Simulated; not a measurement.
Reaction (ligand exchange at the Si–C bond): `BC([SiH3])C#C` + `ClC[TeH]` → `[SiH3][Te]CCl` + `BCC#C`

Isolated molecules relaxed with PBE0-D4/def2-TZVP; ΔE leaves out vibrations. CBS: MP2 limit from def2 TZ/QZ plus the TZ coupled-cluster correction, frozen cores. Functionals use def2-TZVPP. Elements past krypton have def2 core potentials. For Te outer-core shells are correlated without core-valence functions, which leaves a few kJ/mol of doubt a bond. One conformer a species, not always the lowest.

`BC([SiH3])C#C`:

Cartesian coordinates in Å:
```
B -1.257 -0.878 0.725
C -0.198 -0.520 -0.334
Si 1.310 -0.028 0.759
C -0.440 0.601 -1.208
C -0.620 1.558 -1.914
H -2.068 -0.074 1.072
H -1.203 -1.948 1.257
H 0.187 -1.394 -0.874
H 0.947 1.107 1.641
H 2.400 0.369 -0.162
H 1.737 -1.189 1.581
H -0.795 2.397 -2.543
```

`ClC[TeH]`:

Cartesian coordinates in Å:
```
Cl 1.898 0.577 0.773
C 0.419 -0.230 0.245
Te -0.886 1.224 -0.665
H 0.684 -0.992 -0.481
H -0.064 -0.664 1.115
H -2.051 0.085 -0.988
```

`[SiH3][Te]CCl`:

Cartesian coordinates in Å:
```
Si 0.075 -1.423 -1.005
Te -0.966 -0.589 1.097
C -0.048 1.361 0.928
Cl -0.536 2.387 2.279
H -0.395 -2.821 -1.164
H -0.347 -0.608 -2.174
H 1.559 -1.392 -0.919
H -0.373 1.833 0.005
H 1.032 1.254 0.953
```

`BCC#C`:

```xyz
9

B     1.307   -0.547    0.544
C     0.362    0.061   -0.541
C    -1.008    0.346   -0.167
C    -2.140    0.576    0.161
H     2.438   -0.777    0.230
H     0.936   -0.786    1.653
H     0.392   -0.620   -1.406
H     0.855    0.968   -0.924
H    -3.143    0.780    0.451
```

Problem. Is it downhill or uphill in electronic energy at CCSD(T)/CBS, and by how much? (Best estimate.)

Solution. The program gave: Downhill: ΔE = -0.46 eV.

Problem. What do these levels give: PBE-D4, ωB97X-V, CCSD(T)/def2-TZVPP, HF/def2-QZVPP, HF/CBS(def2), MP2/CBS(def2)? (An estimate is asked.)

Solution. The program gave: PBE-D4 -0.45, ωB97X-V -0.44, CCSD(T)/def2-TZVPP -0.40, HF/def2-QZVPP -0.54, HF/CBS(def2) -0.54, MP2/CBS(def2) -0.49 eV.

Largest T1 diagnostic among the species: 0.013.

In def2-TZVPP, CCSD(T) changes the Hartree–Fock value by +0.15 eV (the triples alone add +0.02 eV) and MP2 changes it by +0.12 eV.

Wall times of runs on species here (6 to 12 atoms): PBE-D4/def2-TZVPP single point (4 runs), 1 to 2.6 s each; PBE0-D4/def2-TZVPP single point (4 runs), 1.1 to 3.4 s each; wB97X-V/def2-TZVPP single point (4 runs), 2.5 to 8.5 s each; PBE0-D4/def2-TZVP relaxation (4 runs), 12 to 30 s each; CCSD(T)/def2-TZVPP single point (4 runs), 21 s to 2.9 min each; PBE0-D4/def2-TZVP vibrational analysis (3 runs), 53 s to 2.4 min each. They ran on 2 to 4 threads of various AMD EPYC, Arm Neoverse and Intel Xeon processors. The hosts were shared, and the program was a development build.
